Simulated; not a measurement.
Values are calculated unless marked as measured or tabulated.
Task: Level of theory: Dirac Kohn-Sham, LDA (Slater exchange, Perdew-Wang correlation), spin-unpolarised, spherical densities, finite nucleus; open shells are shared between the two j in proportion to 2j + 1; Fermi nuclear charge, rms radius of each element as measured or else 0.836 A^(1/3) + 0.57 fm (a radial shooting solver on a logarithmic mesh with Libxc functionals). Each species is in its NIST ground configuration. Rank Sg, Rf, Hs, Bh, Db by Delta-SCF ionisation energy (eV), largest first.

Result: Hs 9.845, Bh 8.894, Sg 7.926, Db 6.932, Rf 5.895.

Cost: 10 timed runs behind this needed 0.16 to 0.23 s of wall time each (median 0.19 s), on one thread (processor not recorded).
